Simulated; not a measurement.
# Nudged elastic band run: Cl₂FH₃OZr

The input (input.yaml):

```yaml
crystal:
  periodic: [false, false, false]
  atoms:
    - { symbol: Zr, position_ang: [-0.281549, 0.00944, 0.079473] }
    - { symbol: Cl, position_ang: [-0.455553, 0.232801, 2.420135] }
    - { symbol: F, position_ang: [1.516764, 0.089823, -0.511679] }
    - { symbol: O, position_ang: [-1.166479, 1.48472, -0.680355] }
    - { symbol: H, position_ang: [-1.659163, 2.199441, -1.085388] }
    - { symbol: Cl, position_ang: [-1.355812, -1.926509, -0.717019] }
    - { symbol: H, position_ang: [1.413919, -2.375999, 0.993717] }
    - { symbol: H, position_ang: [1.224371, -2.057415, 1.659918] }
basis:
  gaussian: { orbitals: def2-SVP }
hamiltonian:
  xc: pbe0
  dispersion: d4
neb:
  order_check: false
  images: 7
  f_tol: 0.03
  max_iterations: 30
  final_atoms:
    - { symbol: Zr, position_ang: [0.57905136, 0.20294535, -0.32894694] }
    - { symbol: Cl, position_ang: [1.66633015, 0.28477351, 1.75645161] }
    - { symbol: F, position_ang: [1.4273556, 1.42769664, -1.49402375] }
    - { symbol: O, position_ang: [-1.22009136, 0.72928133, -0.14007595] }
    - { symbol: H, position_ang: [-2.12531229, 1.00942073, 0.00043812] }
    - { symbol: Cl, position_ang: [0.69668859, -1.9423504, -1.2869782] }
    - { symbol: H, position_ang: [-1.01848737, -2.24540453, 1.53977945] }
    - { symbol: H, position_ang: [-0.76903669, -1.81006063, 2.11215767] }
  initial_path:
    images:
      - { positions_ang: [[-0.281549, 0.00944, 0.079473], [-0.455553, 0.232801, 2.420135], [1.516764, 0.089823, -0.511679], [-1.166479, 1.48472, -0.680355], [-1.659163, 2.199441, -1.085388], [-1.355812, -1.926509, -0.717019], [1.413919, -2.375999, 0.993717], [1.224371, -2.057415, 1.659918]] }
      - { positions_ang: [[-0.20947272, 0.00757139, 0.06076858], [-0.35192035, 0.16778332, 2.53362841], [1.60870214, 0.06582521, -0.53965602], [-1.11072366, 1.53996515, -0.68107609], [-1.71916951, 2.02080652, -1.04500223], [-1.31235329, -1.95392533, -0.75658009], [1.25562114, -2.2540107, 0.91436659], [1.07581423, -1.93771354, 1.67235285]] }
      - { positions_ang: [[-0.13739643, 0.00570278, 0.04206415], [-0.2482877, 0.10276563, 2.64712183], [1.70064028, 0.04182741, -0.56763303], [-1.05496832, 1.5952103, -0.68179717], [-1.77917602, 1.84217203, -1.00461647], [-1.26889457, -1.98134167, -0.79614118], [1.09732329, -2.13202241, 0.83501617], [0.92725747, -1.81801208, 1.6847877]] }
      - { positions_ang: [[-0.06532015, 0.00383418, 0.02335973], [-0.14465504, 0.03774795, 2.76061524], [1.79257843, 0.01782962, -0.59561005], [-0.99921298, 1.65045544, -0.68251826], [-1.83918253, 1.66353755, -0.9642307], [-1.22543586, -2.008758, -0.83570227], [0.93902543, -2.01003411, 0.75566576], [0.7787007, -1.69831062, 1.69722255]] }
      - { positions_ang: [[0.00675613, 0.00196557, 0.0046553], [-0.04102239, -0.02726974, 2.87410865], [1.88451657, -0.00616817, -0.62358707], [-0.94345764, 1.70570059, -0.68323934], [-1.89918903, 1.48490307, -0.92384493], [-1.18197715, -2.03617434, -0.87526336], [0.78072758, -1.88804581, 0.67631535], [0.63014394, -1.57860916, 1.7096574]] }
      - { positions_ang: [[0.14982994, 0.05221051, -0.07874526], [0.38581574, 0.05074107, 2.59469439], [1.77022633, 0.35229803, -0.84119624], [-1.01261607, 1.46159578, -0.5474485], [-1.95571985, 1.36603248, -0.69277417], [-0.71231071, -2.01271835, -0.97819207], [0.33092384, -1.97738549, 0.89218137], [0.28034878, -1.63647203, 1.81028247]] }
      - { positions_ang: [[0.29290375, 0.10245546, -0.16214582], [0.81265388, 0.12875189, 2.31528013], [1.65593609, 0.71076423, -1.05880541], [-1.0817745, 1.21749096, -0.41165765], [-2.01225066, 1.2471619, -0.46170341], [-0.24264428, -1.98926237, -1.08112078], [-0.11887989, -2.06672517, 1.1080474], [-0.06944637, -1.69433489, 1.91090753]] }
      - { positions_ang: [[0.43597755, 0.1527004, -0.24554638], [1.23949202, 0.2067627, 2.03586587], [1.54164585, 1.06923044, -1.27641458], [-1.15093293, 0.97338614, -0.2758668], [-2.06878148, 1.12829131, -0.23063265], [0.22702216, -1.96580638, -1.18404949], [-0.56868363, -2.15606485, 1.32391342], [-0.41924153, -1.75219776, 2.0115326]] }
      - { positions_ang: [[0.57905136, 0.20294535, -0.32894694], [1.66633015, 0.28477351, 1.75645161], [1.4273556, 1.42769664, -1.49402375], [-1.22009136, 0.72928133, -0.14007595], [-2.12531229, 1.00942073, 0.00043812], [0.69668859, -1.9423504, -1.2869782], [-1.01848737, -2.24540453, 1.53977945], [-0.76903669, -1.81006063, 2.11215767]] }
```

Command:

```bash
$ dft run input.yaml --threads 2 --pin off --max-ram 3072MiB --backend cpu --events-out ev --progress --plain --runs-dir out
```

Output, in part (warnings, iteration lines):

```
NEB end point (image 0): max|allowed force component| = 1.877e-2 eV/Å (the criterion of neb.relax_end_points is 1.000e-2)
NEB end point (image 8): max|allowed force component| = 1.666e-2 eV/Å (the criterion of neb.relax_end_points is 1.000e-2)
NEB iter   1: max|band force component| = 1.102e1 eV/Å  barrier→ = 2.8789 eV  barrier← = 2.8685 eV  Δτ_max = 0.2000 Å  (258 SCF iters)
NEB iter   2: max|band force component| = 3.194e0 eV/Å  barrier→ = 1.3048 eV  barrier← = 1.2944 eV  Δτ_max = 0.1989 Å  (243 SCF iters)
NEB iter   3: max|band force component| = 1.385e0 eV/Å  barrier→ = 0.7312 eV  barrier← = 0.7207 eV  Δτ_max = 0.1990 Å  (228 SCF iters)
NEB iter   4: max|band force component| = 1.104e0 eV/Å  barrier→ = 0.5871 eV  barrier← = 0.5766 eV  Δτ_max = 0.1978 Å  (220 SCF iters)
NEB iter   5: max|band force component| = 1.170e0 eV/Å  barrier→ = 0.5081 eV  barrier← = 0.4977 eV  Δτ_max = 0.2000 Å  (223 SCF iters)
NEB iter   6: max|band force component| = 1.155e0 eV/Å  barrier→ = 0.4787 eV  barrier← = 0.4683 eV  Δτ_max = 0.1989 Å  (220 SCF iters)
NEB iter   7: max|band force component| = 1.082e0 eV/Å  barrier→ = 0.4676 eV  barrier← = 0.4571 eV  Δτ_max = 0.1991 Å  (223 SCF iters)
NEB iter   8: max|band force component| = 1.009e0 eV/Å  barrier→ = 0.4643 eV  barrier← = 0.4539 eV  Δτ_max = 0.2000 Å  (218 SCF iters)
NEB iter   9: max|band force component| = 1.020e0 eV/Å  barrier→ = 0.4892 eV  barrier← = 0.4788 eV  Δτ_max = 0.1007 Å  (220 SCF iters)
NEB iter  10: max|band force component| = 8.246e-1 eV/Å  barrier→ = 0.4476 eV  barrier← = 0.4372 eV  Δτ_max = 0.1981 Å  (218 SCF iters)
NEB iter  11: max|band force component| = 5.792e-1 eV/Å  barrier→ = 0.2910 eV  barrier← = 0.2806 eV  Δτ_max = 0.1994 Å  (218 SCF iters)
NEB iter  12: max|band force component| = 3.376e-1 eV/Å  barrier→ = 0.1654 eV  barrier← = 0.1550 eV  CI = image 4  Δτ_max = 0.1996 Å  (223 SCF iters)
NEB iter  13: max|band force component| = 3.182e-1 eV/Å  barrier→ = 0.1130 eV  barrier← = 0.1026 eV  CI = image 3  Δτ_max = 0.2000 Å  (211 SCF iters)
NEB iter  14: max|band force component| = 4.053e-1 eV/Å  barrier→ = 0.0998 eV  barrier← = 0.0894 eV  CI = image 3  Δτ_max = 0.0999 Å  (220 SCF iters)
NEB iter  15: max|band force component| = 2.105e-1 eV/Å  barrier→ = 0.1025 eV  barrier← = 0.0920 eV  CI = image 3  Δτ_max = 0.1989 Å  (206 SCF iters)
NEB iter  16: max|band force component| = 2.636e-1 eV/Å  barrier→ = 0.1025 eV  barrier← = 0.0921 eV  CI = image 3  Δτ_max = 0.0998 Å  (215 SCF iters)
NEB iter  17: max|band force component| = 2.944e-1 eV/Å  barrier→ = 0.1029 eV  barrier← = 0.0925 eV  CI = image 3  Δτ_max = 0.0500 Å  (218 SCF iters)
NEB iter  18: max|band force component| = 2.715e-1 eV/Å  barrier→ = 0.1007 eV  barrier← = 0.0903 eV  CI = image 3  Δτ_max = 0.0999 Å  (215 SCF iters)
NEB iter  19: max|band force component| = 2.892e-1 eV/Å  barrier→ = 0.0940 eV  barrier← = 0.0836 eV  CI = image 3  Δτ_max = 0.1455 Å  (218 SCF iters)
NEB iter  20: max|band force component| = 2.784e-1 eV/Å  barrier→ = 0.0745 eV  barrier← = 0.0640 eV  CI = image 3  Δτ_max = 0.1226 Å  (217 SCF iters)
NEB iter  21: max|band force component| = 2.252e-1 eV/Å  barrier→ = 0.0524 eV  barrier← = 0.0420 eV  CI = image 3  Δτ_max = 0.1362 Å  (219 SCF iters)
NEB iter  22: max|band force component| = 1.754e-1 eV/Å  barrier→ = 0.0343 eV  barrier← = 0.0239 eV  CI = image 3  Δτ_max = 0.1969 Å  (222 SCF iters)
NEB iter  23: max|band force component| = 1.593e0 eV/Å  barrier→ = 0.0374 eV  barrier← = 0.0269 eV  CI = image 4  Δτ_max = 0.0996 Å  (221 SCF iters)
NEB iter  24: max|band force component| = 5.179e-1 eV/Å  barrier→ = 0.0488 eV  barrier← = 0.0384 eV  CI = image 3  Δτ_max = 0.1970 Å  (225 SCF iters)
NEB iter  25: max|band force component| = 1.646e0 eV/Å  barrier→ = 0.2124 eV  barrier← = 0.2020 eV  CI = image 4  Δτ_max = 0.0995 Å  (227 SCF iters)
NEB iter  26: max|band force component| = 1.611e0 eV/Å  barrier→ = 0.1106 eV  barrier← = 0.1002 eV  CI = image 4  Δτ_max = 0.1926 Å  (226 SCF iters)
NEB iter  27: max|band force component| = 1.058e0 eV/Å  barrier→ = 0.0627 eV  barrier← = 0.0523 eV  CI = image 3  Δτ_max = 0.2000 Å  (216 SCF iters)
NEB iter  28: max|band force component| = 9.907e-1 eV/Å  barrier→ = 0.0385 eV  barrier← = 0.0281 eV  CI = image 4  Δτ_max = 0.1981 Å  (221 SCF iters)
NEB iter  29: max|band force component| = 8.113e-1 eV/Å  barrier→ = 0.0415 eV  barrier← = 0.0311 eV  CI = image 3  Δτ_max = 0.2000 Å  (201 SCF iters)
NEB iter  30: max|band force component| = 2.001e-1 eV/Å  barrier→ = 0.0392 eV  barrier← = 0.0288 eV  CI = image 3  Δτ_max = 0.0764 Å  (213 SCF iters)
Error: NEB band did not converge after 30 iterations: max|band force component| = 2.00e-1 eV/Å (threshold 3.0e-2); raise `neb.max_iterations` in a new run, which can start from the last band evaluated (`neb.initial_path`, with `crystal.atoms` and `neb.final_atoms` set to its first and last images), …
```

The run ended unconverged. The band didn't meet its force threshold, so its energies are provisional: the largest band force was still 0.20 eV/Å, and over the last iterations the top stayed at 0.04 eV.

Final band:

| image | path coordinate (Å) | energy (kJ/mol) |
| --- | --- | --- |
| 0 | 0.00 | 0.0 |
| 1 | 0.72 | 0.6 |
| 2 | 1.43 | 1.8 |
| 3 | 2.15 | 3.8 |
| 4 | 3.12 | 3.1 |
| 5 | 4.10 | 2.7 |
| 6 | 5.08 | 2.4 |
| 7 | 6.06 | 1.7 |
| 8 | 7.04 | 1.0 |

Time of the run: 20 min on 2 threads of AMD EPYC 7R43 64-Core Processor (Zen 3), on a shared host, peak memory 0.31 GiB.
